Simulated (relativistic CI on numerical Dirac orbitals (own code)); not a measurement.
# Radial parameters of Sg XVIII

These numbers are calculated, not measured: Dirac-Coulomb-Breit CI, orbitals from a KLI potential per configuration, QED by a radiative potential, unscaled Slater integrals (own radial code, finite nucleus).

Slater integrals F^k, G^k are unscaled and averaged over j, outside the closed core [Xe] 4f14 5d10; ζ comes from projecting the Hamiltonian with its Breit term on Σ l·s of the shell.

- 5f⁸6s²6p: F^2(5f,5f) = 138250, F^4(5f,5f) = 93290, F^6(5f,5f) = 69791, ζ(5f) = 10041, F^2(5f,6p) = 89521, G^2(5f,6p) = 42371, G^4(5f,6p) = 34981, ζ(6p) = 229840 cm⁻¹; <r>(5f) = 0.7408, <r^2>(5f) = 0.6268, <r>(6p) = 1.093, <r^2>(6p) = 1.329 (bohr units).
- 5f¹⁰6s: F^2(5f,5f) = 136740, F^4(5f,5f) = 92200, F^6(5f,5f) = 68930, ζ(5f) = 9556.8, G^3(5f,6s) = 57446 cm⁻¹; <r>(5f) = 0.7492, <r^2>(5f) = 0.6412, <r>(6s) = 0.9696, <r^2>(6s) = 1.041 (bohr units).
- 5f⁸6s²7s: F^2(5f,5f) = 138940, F^4(5f,5f) = 93821, F^6(5f,5f) = 70217, ζ(5f) = 10011, G^3(5f,7s) = 10682 cm⁻¹; <r>(5f) = 0.7376, <r^2>(5f) = 0.6211, <r>(7s) = 1.64, <r^2>(7s) = 2.972 (bohr units).

Averages of the first 4 configurations, taken without configuration mixing, which lowers the lowest level and can move excited configurations by several eV; other configurations of the list can lie among them:

```tsv
Configuration	Parity	States	Average energy above the lowest level (eV)
5f⁸6s²6p	odd	18018	47.0
5f¹⁰6s	even	2002	59.8
5f⁸6s²7s	even	6006	155.5
5f⁸6s²8s	even	6006	233.9
```

Timing: the calculation behind this needed 2.3 s of wall time on one thread (processor not recorded).
